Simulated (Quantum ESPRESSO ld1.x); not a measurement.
Input file for ld1.x (Quantum ESPRESSO 7.5):

```
 &input
    atom='Pu',
    iswitch=1,
    rel=2,
    dft='SLA-VWN',
    config='[Kr] 4d10 4f7 5s0 5p0',
    rel_dist='average',
    verbosity='high',
    lsmall=.true.,
    prefix='ld1',
    max_out_wfc=37,
    file_charge='ld1.rho',
 /
```

Output:

```
     Program LD1 v.7.5 starts

     --------------------------- All-electron run ----------------------------

     dirac relativistic calculation

     atomic number is 94.00
     dft =SLA-VWN   lsd =0 sic =0 latt =0  beta=0.20 tr2=1.0E-14
     Exchange-correlation= SLA-VWN
                           (   1   2   0   0   0   0   0)
     mesh =2145 r(mesh) = 100.35413 a.u. xmin = -8.00 dx = 0.00800
     1 Ry =  13.60569312 eV, c = 137.03599908

     n l j   nl                  e(Ry)          e(Ha)          e(eV)
     Spin orbit split results
     1 0 0.5 1S 1( 2.00)   -9088.846097963   -4544.423048982-123660.0508510
     2 0 0.5 2S 1( 2.00)   -1808.645223287    -904.322611643 -24607.8718764
     2 1 0.5 2P 1( 2.00)   -1749.516933567    -874.758466784 -23803.3905116
     2 1 1.5 2P 1( 4.00)   -1436.177270767    -718.088635383 -19540.1872163
     3 0 0.5 3S 1( 2.00)    -547.147668801    -273.573834401  -7444.3232747
     3 1 0.5 3P 1( 2.00)    -520.486366355    -260.243183178  -7081.5777753
     3 1 1.5 3P 1( 4.00)    -447.254939163    -223.627469582  -6085.2134500
     4 0 0.5 4S 1( 2.00)    -220.071607528    -110.035803764  -2994.2267571
     4 1 0.5 4P 1( 2.00)    -208.022881677    -104.011440839  -2830.2954907
     4 1 1.5 4P 1( 4.00)    -186.698082712     -93.349041356  -2540.1568200
     3 2 1.5 3D 1( 4.00)    -405.719201504    -202.859600752  -5520.0909498
     3 2 2.5 3D 1( 6.00)    -391.007432062    -195.503716031  -5319.9271294
     4 2 1.5 4D 1( 4.00)    -167.840959933     -83.920479967  -2283.5925943
     4 2 2.5 4D 1( 6.00)    -163.728293795     -81.864146898  -2227.6369209
     4 3 2.5 4F 1( 3.00)    -139.865332806     -69.932666403  -1902.9647967
     4 3 3.5 4F 1( 4.00)    -138.663803568     -69.331901784  -1886.6171586
     5 0 0.5 5S 1( 0.00)    -116.047108079     -58.023554039  -1578.9013403
     5 1 0.5 5P 1( 0.00)    -110.515153359     -55.257576679  -1503.6352620
     5 1 1.5 5P 1( 0.00)    -102.464230682     -51.232115341  -1394.0968787
     Averaged results
     1 0     1S 1( 2.00)   -9088.846097963   -4544.423048982-123660.0508510
     2 0     2S 1( 2.00)   -1808.645223287    -904.322611643 -24607.8718764
     2 1     2P 1( 6.00)   -1540.623825033    -770.311912517 -20961.2549814
     3 0     3S 1( 2.00)    -547.147668801    -273.573834401  -7444.3232747
     3 1     3P 1( 6.00)    -471.665414894    -235.832707447  -6417.3348918
     4 0     4S 1( 2.00)    -220.071607528    -110.035803764  -2994.2267571
     4 1     4P 1( 6.00)    -193.806349034     -96.903174517  -2636.8697102
     3 2     3D 1(10.00)    -396.892139839    -198.446069919  -5399.9926576
     4 2     4D 1(10.00)    -165.373360250     -82.686680125  -2250.0191903
     4 3     4F 1( 7.00)    -139.178744670     -69.589372335  -1893.6232892
     5 0     5S 1( 0.00)    -116.047108079     -58.023554039  -1578.9013403
     5 1     5P 1( 0.00)    -105.147871574     -52.573935787  -1430.6096732

     final scf error:  6.0E-15 reached in  36 iterations

     Etot =  -57394.255604 Ry,  -28697.127802 Ha, -780888.628766 eV

     Ekin =   71709.456317 Ry,   35854.728158 Ha,  975656.856664 eV
     Encl = -142776.786872 Ry,  -71388.393436 Ha,-1942577.147272 eV
     Eh   =   14505.305147 Ry,    7252.652574 Ha,  197354.730486 eV
     Exc  =    -832.230195 Ry,    -416.115098 Ha,  -11323.068643 eV

     normalization and overlap integrals

     s(1S/1S) =  1.000000  <r> =   0.0132  <r2> =    0.0002  r(max) =   0.0078
     LC norm =  0.86577106 + SC norm =  0.13422894 =  1.00000000
     s(1S/2S) = -0.000000
     s(1S/3S) = -0.000000
     s(1S/4S) =  0.000000
     s(1S/5S) =  0.000000
     s(2S/2S) =  1.000000  <r> =   0.0546  <r2> =    0.0036  r(max) =   0.0467
     LC norm =  0.96823122 + SC norm =  0.03176878 =  1.00000000
     s(2S/3S) = -0.000000
     s(2S/4S) = -0.000000
     s(2S/5S) =  0.000000
     s(2P/2P) =  1.000000  <r> =   0.0441  <r2> =    0.0025  r(max) =   0.0339
     LC norm =  0.96810917 + SC norm =  0.03189083 =  1.00000000
     s(2P/3P) =  0.000000
     s(2P/4P) =  0.000000
     s(2P/5P) =  0.000000
     s(2P/2P) =  1.000000  <r> =   0.0546  <r2> =    0.0036  r(max) =   0.0425
     LC norm =  0.97328726 + SC norm =  0.02671274 =  1.00000000
     s(2P/3P) =  0.000000
     s(2P/4P) =  0.000000
     s(2P/5P) =  0.000000
     s(3S/3S) =  1.000000  <r> =   0.1420  <r2> =    0.0232  r(max) =   0.1322
     LC norm =  0.98898992 + SC norm =  0.01101008 =  1.00000000
     s(3S/4S) =  0.000000
     s(3S/5S) =  0.000000
     s(3P/3P) =  1.000000  <r> =   0.1332  <r2> =    0.0208  r(max) =   0.1230
     LC norm =  0.98904151 + SC norm =  0.01095849 =  1.00000000
     s(3P/4P) =  0.000000
     s(3P/5P) =  0.000000
     s(3P/3P) =  1.000000  <r> =   0.1517  <r2> =    0.0268  r(max) =   0.1410
     LC norm =  0.99054559 + SC norm =  0.00945441 =  1.00000000
     s(3P/4P) =  0.000000
     s(3P/5P) =  0.000000
     s(4S/4S) =  1.000000  <r> =   0.2987  <r2> =    0.1007  r(max) =   0.2896
     LC norm =  0.99564779 + SC norm =  0.00435221 =  1.00000000
     s(4S/5S) =  0.000000
     s(4P/4P) =  1.000000  <r> =   0.2952  <r2> =    0.0991  r(max) =   0.2850
     LC norm =  0.99573746 + SC norm =  0.00426254 =  1.00000000
     s(4P/5P) =  0.000000
     s(4P/4P) =  1.000000  <r> =   0.3269  <r2> =    0.1211  r(max) =   0.3162
     LC norm =  0.99627519 + SC norm =  0.00372481 =  1.00000000
     s(4P/5P) =  0.000000
     s(3D/3D) =  1.000000  <r> =   0.1306  <r2> =    0.0200  r(max) =   0.1083
     LC norm =  0.99067005 + SC norm =  0.00932995 =  1.00000000
     s(3D/4D) =  0.000000
     s(3D/3D) =  1.000000  <r> =   0.1360  <r2> =    0.0216  r(max) =   0.1127
     LC norm =  0.99103998 + SC norm =  0.00896002 =  1.00000000
     s(3D/4D) =  0.000000
     s(4D/4D) =  1.000000  <r> =   0.3174  <r2> =    0.1156  r(max) =   0.3014
     LC norm =  0.99645288 + SC norm =  0.00354712 =  1.00000000
     s(4D/4D) =  1.000000  <r> =   0.3261  <r2> =    0.1218  r(max) =   0.3112
     LC norm =  0.99657880 + SC norm =  0.00342120 =  1.00000000
     s(4F/4F) =  1.000000  <r> =   0.3009  <r2> =    0.1035  r(max) =   0.2548
     LC norm =  0.99688056 + SC norm =  0.00311944 =  1.00000000
     s(4F/4F) =  1.000000  <r> =   0.3048  <r2> =    0.1060  r(max) =   0.2589
     LC norm =  0.99693079 + SC norm =  0.00306921 =  1.00000000
     s(5S/5S) =  1.000000  <r> =   0.5423  <r2> =    0.3284  r(max) =   0.5492
     LC norm =  0.99797139 + SC norm =  0.00202861 =  1.00000000
     s(5P/5P) =  1.000000  <r> =   0.5475  <r2> =    0.3360  r(max) =   0.5536
     LC norm =  0.99802863 + SC norm =  0.00197137 =  1.00000000
     s(5P/5P) =  1.000000  <r> =   0.5902  <r2> =    0.3901  r(max) =   0.5997
     LC norm =  0.99819662 + SC norm =  0.00180338 =  1.00000000

     LC charge = 52.23605770 + SC charge =  0.76394230 = 53.00000000

     ------------------------ End of All-electron run ------------------------
```

Run on one thread of a shared host, so times are rough (Intel(R) Xeon(R) Processor @ 2.60GHz): 0.83 s of CPU time, 0.89 s wall, 36 iterations on 2145 mesh points.
